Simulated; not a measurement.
Reactions of CH$_{7}$FOSi$_{2}$, SMILES `C[Si](O)(F)[SiH3]`.

Program: an electronic-structure code. Geometries: PBE0-D4/def2-TZVP. ΔE: electronic, gas phase. CBS: MP2 limit from def2 TZ/QZ plus the TZ coupled-cluster correction, frozen cores. This one scheme is used for every species. def2 core potentials past Kr. For As, Sn outer-core shells are correlated without core-valence functions, which leaves a few kJ/mol of doubt a bond. Scalar relativity is left out up to krypton. One conformer a species, not always the lowest.

**Question.** Order these by ΔE at CCSD(T)/CBS, lowest first. (Best estimate.)
A. `C[Si](O)(F)[SiH3]` + BH₃ → `B[Si](C)(F)[SiH3]` + H₂O
B. `C[Si](O)(F)[SiH3]` + H₂O → `C[Si](O)(O)F` + SiH₄
C. `C[Si](O)(F)[SiH3]` + H₂S → `O[Si](F)([SiH3])S` + CH₄
D. `C[Si](O)(F)[SiH3]` + `[SiH3][AlH][SnH3]` → `C[SiH2][AlH][SnH3]` + `O[SiH](F)[SiH3]`
E. `C[Si](O)(F)[SiH3]` + `C[AsH]C` → `C[SiH](O)F` + `C[As](C)[SiH3]`
F. `C[Si](O)(F)[SiH3]` + H₂O → `C[Si](O)(O)[SiH3]` + H–F
G. `C[Si](O)(F)[SiH3]` + `C[SiH](O)O` → `C[SiH](O)O[SiH3]` + `C[SiH](O)F`
H. `C[Si](O)(F)[SiH3]` + `C=N[SiH](N)[SiH3]` → `C[Si](F)([SiH3])[SiH3]` + `C=N[SiH](N)O`

**Answer.** B (-1.38 eV), G (-1.20 eV), C (-0.70 eV), E (-0.41 eV), H (-0.05 eV), D (+0.17 eV), F (+0.51 eV), A (+1.31 eV).

Largest T1 diagnostic: 0.014, for `[SiH3][AlH][SnH3]`.

Wall times of runs on species here: PBE0-D4/def2-TZVP vibrational analysis (14 runs), 0.8 s to 5 min each. They ran on 2 to 4 threads of various AMD EPYC and Arm Neoverse processors (where recorded), plus one NVIDIA H100 GPU for one of the runs. Some shared hosts and GPUs; development build.
